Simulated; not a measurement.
Reactions of CH6OSSi (`CO[SiH2]S`).

Program: an electronic-structure code. Geometries: PBE0-D4/def2-TZVP. ΔE: electronic, gas phase. CCSD(T)/CBS is the MP2 limit (def2-TZVPP, def2-QZVPP) plus CCSD(T) − MP2 in def2-TZVPP, frozen cores. This one scheme is used for every species. DFT in def2-TZVPP. B3LYP here is the variant with VWN-RPA as its local correlation; programs differ in this. For Ga outer-core shells are correlated without core-valence functions, which leaves a few kJ/mol of doubt a bond. Scalar relativity is left out up to krypton. One conformer a species, not always the lowest. Close contacts that the SMILES don't draw, and that count in the energies: S···Ga 2.84 Å in `[CH3][GaH][SiH2]S`.

```
                                                 reaction  B3LYP-D4 (kJ/mol)  PBE0-D4 (kJ/mol)  ωB97M-V (kJ/mol)  r2SCAN-D4 (kJ/mol)  CCSD(T)/CBS(def2) (kJ/mol)
  `CO[SiH2]S` + `O[SiH](O)F` → `CO[SiH2]O[SiH](O)F` + H₂S                -74               -60               -70                 -66                         -71
      `CO[SiH2]S` + `N[SiH2]F` → `CO[SiH2]N[SiH2]F` + H₂S                 -9                -2                -9                  -5                         -10
       `CO[SiH2]S` + `N[SiH3]` → `[SiH3]N[SiH2]S` + CH₃OH                 28                23                28                  29                          26
                `CO[SiH2]S` + CH₃SH → `CS[SiH2]S` + CH₃OH                 30                18                30                  26                          28
                 `CO[SiH2]S` + CH₃OH → `CO[SiH2]OC` + H₂S                -54               -41               -52                 -48                         -51
                 `CO[SiH2]S` + `BO` → `BO[SiH2]S` + CH₃OH                  5                 6                 6                   7                           4
                    `CO[SiH2]S` + PH₃ → `CO[SiH2]P` + H₂S                 41                38                44                  41                          41
  `CO[SiH2]S` + `C=NC(=N)O` → `C=N/C(O)=N\C` + `O[SiH2]S`                -30               -34               -30                 -33                         -33
      `CO[SiH2]S` + `N=C(O)CO` → `COCC(=N)O` + `O[SiH2]S`                -26               -27               -28                 -29                         -28
`CO[SiH2]S` + `[CH3][GaH2]` → `[CH3][GaH][SiH2]S` + CH₃OH                 80                63                84                  72                          77
```

Largest T1 diagnostic: 0.015, for `C=NC(=N)O`.

Wall-clock times of runs on species here (3 to 14 atoms): PBE0-D4/def2-TZVPP single point (23 runs), 0.25 to 4.7 s each on 2 to 4 threads, plus one NVIDIA H100 GPU for 2 of the runs; B97M-V/def2-TZVPP single point (17 runs), 0.55 to 12 s each on 2 to 4 threads; CCSD(T)/def2-TZVPP single point (23 runs), 0.3 s to 6.4 min each on 2 to 4 threads, plus one NVIDIA H100 GPU for 4 of the runs; PBE0-D4/def2-TZVP vibrational analysis (17 runs), 2.9 s to 4 min each on 2 to 4 threads, plus one NVIDIA H100 GPU for one of the runs. They ran on various AMD EPYC, Arm Neoverse and Intel Xeon processors (where recorded). Some hosts and some GPUs were shared, and the program was a development build.
